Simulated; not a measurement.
Species: the actinium ion Ac31+. Configuration: [Kr] 4d10 4f12.

All-electron calculation, Dirac Kohn-Sham, PBE, spin-unpolarised, spherical densities, finite nucleus; open shells fill j = l - 1/2 first; Fermi nuclear charge, rms radius 5.6697 fm. Program: a radial shooting solver on a logarithmic mesh with Libxc functionals.

Energy parts (eV):
part                       energy
total                  -688838.88
kinetic                 830365.61
electron-nucleus      -1709029.63
Hartree                 201080.65
exchange-correlation    -11255.50

Orbitals (lengths in bohr, moments of r in powers of bohr; r(max) is where P^2 peaks; r(90%) holds 90 % of the orbital's charge):
orbital,occ.,eigenvalue (eV),r(90%),<r^2>,<r^4>,r(max)
1s1/2,2,-107729.1,0.0265,0.0002874,2.336e-07,0.008617
2s1/2,2,-20645.12,0.0938,0.004254,0.00003219,0.05104
2p1/2,2,-19939.73,0.0814,0.002948,0.00001855,0.03671
2p3/2,4,-16687.16,0.0944,0.004116,0.00003327,0.04525
3s1/2,2,-5841.909,0.228,0.02742,0.001140,0.1437
3p1/2,2,-5518.554,0.219,0.02468,0.0009701,0.1332
3p3/2,4,-4772.789,0.244,0.03080,0.001483,0.1502
3d3/2,4,-4249.960,0.218,0.02318,0.0009443,0.1158
3d5/2,6,-4095.677,0.225,0.02482,0.001068,0.1203
4s1/2,2,-2110.273,0.475,0.1247,0.02212,0.3185
4p1/2,2,-1964.821,0.478,0.1242,0.02240,0.3143
4p3/2,4,-1765.368,0.523,0.1496,0.03220,0.3464
4d3/2,4,-1530.353,0.528,0.1472,0.03275,0.3335
4d5/2,6,-1492.190,0.541,0.1549,0.03610,0.3426
4f5/2,6,-1186.358,0.535,0.1416,0.03367,0.2897
4f7/2,6,-1176.116,0.541,0.1449,0.03513,0.2936
5s1/2,0,-1036.773,0.880,0.4453,0.2675,0.6277
5p1/2,0,-974.0602,0.902,0.4639,0.2928,0.6385
5p3/2,0,-908.3712,0.964,0.5326,0.3839,0.6897

The highest occupied level is 4f7/2 at -1176.1 eV. Summed over all electrons, <r^2> = 4.834 bohr^2, which gives a Langevin (diamagnetic) susceptibility term of -3.83 x 10^-6 cm^3/mol. The density falls to 0.001 e/bohr^3 at r = 1.14 bohr.

Cost: the run behind this took 0.14 s on one thread (processor not recorded).
